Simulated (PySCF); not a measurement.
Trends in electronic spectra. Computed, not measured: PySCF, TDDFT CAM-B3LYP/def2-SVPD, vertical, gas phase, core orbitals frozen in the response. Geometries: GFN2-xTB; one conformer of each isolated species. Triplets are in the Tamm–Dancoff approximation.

Question: Rank by computed lowest singlet excitation energy, lowest first.
A. `C=N[SiH2][C@H](C)CC`
B. `CO[SiH2][C@@H]1C[C@H]1C#N`
C. `C1(CNC(CC=1)=O)[SiH3]`
D. `C#C/C(=N\[SiH3])[C@@H](C)O`
E. `C[Si@H]1C=C(C(N)=O)C1`
F. `C[C@@H]1C=C(C(N)=O)[SiH2]1`

Answer: A (3.96 eV), D (4.18 eV), E (4.52 eV), F (4.73 eV), C (5.71 eV), B (7.06 eV).

| SMILES | S1 (eV) | T1 (eV) | f (S1) | HOMO (eV) | LUMO (eV) | S1 mainly |
| --- | --- | --- | --- | --- | --- | --- |
| C=N[SiH2][C@H](C)CC | 3.96 | 3.36 | 0.001 | -8.28 | 0.33 | H→L (96%) |
| C#C/C(=N\[SiH3])[C@@H](C)O | 4.18 | 3.68 | 0.001 | -9.13 | -0.78 | H→L (87%) |
| C[Si@H]1C=C(C(N)=O)C1 | 4.52 | 3.69 | 0.000 | -8.71 | -0.18 | H→L (92%) |
| C[C@@H]1C=C(C(N)=O)[SiH2]1 | 4.73 | 3.85 | 0.001 | -8.87 | -0.15 | H→L (88%) |
| O=C1CC=C([SiH3])CN1 | 5.71 | 4.14 | 0.009 | -8.51 | 0.58 | H→L+5 (30%) |
| CO[SiH2][C@@H]1C[C@H]1C#N | 7.06 | 6.23 | 0.003 | -9.70 | 0.66 | H→L (47%) |

H and L stand for HOMO and LUMO.

- `C=N[SiH2][C@H](C)CC`: Löwdin shares by element: HOMO nitrogen 55%, carbon 15% or more, silicon 9%, hydrogen 6% or more (atoms not listed hold the other 16%); LUMO carbon 39% or more, nitrogen 33%, hydrogen 15% or more.
- `C#C/C(=N\[SiH3])[C@@H](C)O`: Löwdin shares by element: HOMO nitrogen 49%, silicon 9%, oxygen 9%, carbon 8% or more (atoms not listed hold the other 25%); LUMO carbon 56% or more, nitrogen 25% (atoms not listed hold the other 19%).
- `C[Si@H]1C=C(C(N)=O)C1`: Löwdin shares by element: HOMO oxygen 59%, carbon 26% or more (atoms not listed hold the other 16%); LUMO carbon 61% or more, oxygen 11% (atoms not listed hold the other 28%).
- `C[C@@H]1C=C(C(N)=O)[SiH2]1`: Löwdin shares by element: HOMO oxygen 62%, carbon 20% or more, nitrogen 6%; LUMO carbon 63% or more, oxygen 12% (atoms not listed hold the other 25%).
- `O=C1CC=C([SiH3])CN1`: Löwdin shares by element: HOMO oxygen 45%, carbon 31% or more (atoms not listed hold the other 24%); LUMO carbon 63% or more, silicon 8% (atoms not listed hold the other 28%).
- `CO[SiH2][C@@H]1C[C@H]1C#N`: Löwdin shares by element: HOMO carbon 47% or more, nitrogen 23% (atoms not listed hold the other 30%); LUMO silicon 25%, hydrogen 19% or more, carbon 11% or more (atoms not listed hold the other 45%).

Cost: 6 timed runs behind this (TDDFT CAM-B3LYP/def2-SVPD; inputs of 17 to 20 atoms) needed 73 s to 2.3 min of wall time each (median 84 s), on one thread of Arm Neoverse N1 or Arm Neoverse V1. The hosts were shared with other jobs.
